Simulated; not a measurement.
The mean radii <r> (bohr) of the occupied orbitals of an atom or ion are listed with their occupations. Calculated with a radial shooting solver on a logarithmic mesh with Libxc functionals: scalar-relativistic Kohn-Sham, r2SCAN, spin-polarised, spherical densities, finite nucleus; meta-GGA in the generalised Kohn-Sham scheme; Fermi nuclear charge, rms radius of each element as measured or else 0.836 A^(1/3) + 0.57 fm.

orbital  occ.      <r>
1s up       1  0.01410
1s down     1  0.01410
2s up       1  0.05922
2s down     1  0.05922
2p up       3  0.05487
2p down     3  0.05487
3s up       1   0.1526
3s down     1   0.1526
3p up       3   0.1564
3p down     3   0.1564
3d up       5   0.1423
3d down     5   0.1423
4s up       1   0.3316
4s down     1   0.3316
4p up       3   0.3560
4p down     3   0.3560
4d up       5   0.3704
4d down     5   0.3704
4f up       7   0.3702
4f down     7   0.3701
5s up       1   0.6984
5s down     1   0.6988
5p up       3   0.7840
5p down     3   0.7840
5d up       5   0.9242
5d down     5   0.9206
6s up       1    1.491
6s down     1    1.480
6p up       3    1.725
6p down     1    1.727

Name the element and its charge. Open shells, if any, are filled with parallel spins first.

Answer. Z = 90, thorium, charge +6: Th6+ in [Hg] 6p4. The 1s radius gives Z: for a bare nucleus <r> = (2 gamma + 1)/(2Z) with gamma = sqrt(1 - (Z/c)^2), 0.01393 bohr for Z = 90, and screening makes it slightly larger (0.01410 here). The occupations add up to 84, and the charge is Z minus that.

The run behind this took 0.35 s on one thread (processor not recorded).
